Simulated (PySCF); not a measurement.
**Po: excitation energy**

Po [Xe] 4f14 5d10 6s2 6p4 (3P) → Po [Xe] 4f14 5d10 6s1 6p5 (3P), as a difference of total energies. Calculation: PySCF 2.14, in aug-cc-pwCVTZ-DK3 with one added diffuse shell each of s, d, f type (12s10p9d6f1g, 138 functions); the spin-free X2C one-electron Hamiltonian (Gaussian nucleus). The calculations carry no spin-orbit coupling.

| method | excitation energy (eV) |
| --- | --- |
| UHF | 11.891 |
| TPSSh | 11.329 |
| revPBE | 11.237 |

Spin-orbit coupling is strong in these open shells (close to jj coupling). The scalar numbers leave it out and a first-order estimate fails, so it can dominate the gap to the real levels.

The upper state lies above the first ionisation limit, where it may autoionise and the basis confines it.
